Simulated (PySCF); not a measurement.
All values below come from M06-2X/def2-TZVP // PBE0-D3(BJ)/def2-SVP in PySCF. All species are isolated molecules in the gas phase. One relaxed conformer stands for a flexible species; it need not be the lowest. Excitations are Tamm–Dancoff values on a coarser integration grid. The basis has no diffuse functions, so Rydberg states are missing or too high.

Reference species: [Ga(CH3)3(NH3)] (neutral, multiplicity 1).

```json
{
  "T1 excitation (TDA)": "6.03 eV",
  "HOMO–LUMO gap": "8.41 eV"
}
```

Changed species: [Ga(CH3)3(CH3OH)] (adduct with CH3OH; the reference has adduct with NH3).

Question: Give the shifts of the T1 excitation (TDA) and HOMO–LUMO gap.

Answer: the T1 excitation (TDA) rises by 0.18 eV, to 6.21 eV; the HOMO–LUMO gap rises by 0.34 eV, to 8.75 eV.
